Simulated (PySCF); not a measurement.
**Computed properties of Al(H)2(OH)(OMe2) (C₂H₉AlO₂), SMILES COC.[OH][AlH2] (of its parts, which are bonded in the computed structure), neutral, multiplicity 1**

Al(H)2(OH)(OMe2) (C2H9AlO2), SMILES COC.[OH][AlH2] (of its parts, which are bonded in the computed structure), neutral, multiplicity 1. Geometry: PBE0-D3(BJ)/def2-SVP. The structure was generated by enumeration; whether it is a known compound was not checked. The values are those of a single conformer. All values are computed for the isolated molecule unless a solvent is named; none is compared with measurement here.

**Structure.** All 36 harmonic modes at PBE0-D3(BJ)/def2-SVP (PySCF) are real, so it is a minimum.

**Vibrations.** The strongest infrared lines (harmonic, unscaled, degenerate partners summed) lie at 726 cm⁻¹ (326 km/mol, H 76 %, O 16 %), 1859 cm⁻¹ (303 km/mol, H 96 %), 654 cm⁻¹ (220 km/mol, H 76 %, O 15 %, Al 9 %). The softest mode is at 47 cm⁻¹ and the zero-point energy is 69.0 kcal/mol.

**Electronic structure.** PBE0/def2-TZVP (PySCF) places the frontier levels at -7.14 and 0.54 eV, a gap of 7.68 eV, and gives a dipole moment of 4.43 D and a mean polarisability of 61.4 bohr³. PBE/def2-TZVP (PySCF) at the same geometry gives -5.82 and -0.30 eV, so its gap is 2.16 eV narrower. An orbital gap is neither the optical nor the fundamental gap.

**Excitations.** TDDFT-PBE0/def2-SVPD (PySCF) has S1 at 6.37 eV (195 nm, f = 0.005, weak); the most intense of the 10 singlets computed lies at 7.80 eV (f = 0.14). T1 (TDA) is at 5.96 eV. TDDFT-PBE/def2-SVPD (PySCF) puts S1 at 5.47 eV. No vertical singlet excitation falls in the visible range (under 3.1 eV).

**NMR.** GIAO shifts at HF/pcSseg-1 (PySCF) (non-relativistic, atoms alike by connectivity averaged): ¹³C at 56.0 ppm against TMS; ¹H from 1.0 to 4.0 ppm against TMS.
